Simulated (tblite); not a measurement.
C₃H₃, charge +1, singlet, at a GFN2-xTB geometry (a state made from the parent by changing its charge); GFN1-xTB in tblite 0.6.0.

Input for tblite:
```
$ tblite run mol.xyz --method gfn1 --charge 1 --spin 0 --grad --json tblite.json --no-restart

# file mol.xyz
6

C      1.25797872     0.12602999     0.41916556
C      0.09546177     0.00580433     0.03329170
C     -1.16600528    -0.11676867    -0.38853805
H      2.26494815     0.24117708     0.74906539
H     -1.66396864     0.70751037    -0.89936708
H     -1.72559073    -1.03908139    -0.23321361
```

Q: Predict the main parts of the log of this tblite run.

A: 
```
xTB calculator
 | screened Coulomb repulsion
 | Coulomb electrostatics
 |  * isotropic Klopman-Ohno-Mataga-Nishimoto electrostatics
 |  * onsite third-order electrostatics
 | DFT-D3(BJ) dispersion correction

halogen bonding energy    0.0000000000000E+00 Eh
repulsion energy          1.8795242328586E-01 Eh
dispersion energy        -1.1711165910010E-03 Eh
number of electrons       1.4000000000000E+01 e
integral cutoff           1.9731147476801E+01 bohr

------------------------------------------------------------
  cycle        total energy    energy error   density error
------------------------------------------------------------
      1     -7.297695982553  -7.4844773E+00   5.6170319E-01
      2     -7.300776138334  -3.0801558E-03   3.3558086E-01
      3     -7.282769597405   1.8006541E-02   1.2596831E-01
      4     -7.300812096320  -1.8042499E-02   3.2456623E-02
      5     -7.302652523959  -1.8404276E-03   3.1438877E-03
      6     -7.302663302906  -1.0778947E-05   5.7938291E-04
      7     -7.302663678452  -3.7554622E-07   2.3883558E-04
      8     -7.302663722929  -4.4476744E-08   4.9651885E-05
      9     -7.302663724007  -1.0779555E-09   1.8536570E-05
------------------------------------------------------------

electronic energy        -7.4894450307020E+00 Eh
total energy             -7.3026637240071E+00 Eh

Post processing:
 | Mayer-Wiberg bond orders

[Info] Tight-binding results written to 'tblite.txt'
[Info] JSON dump of results written to 'tblite.json'
```
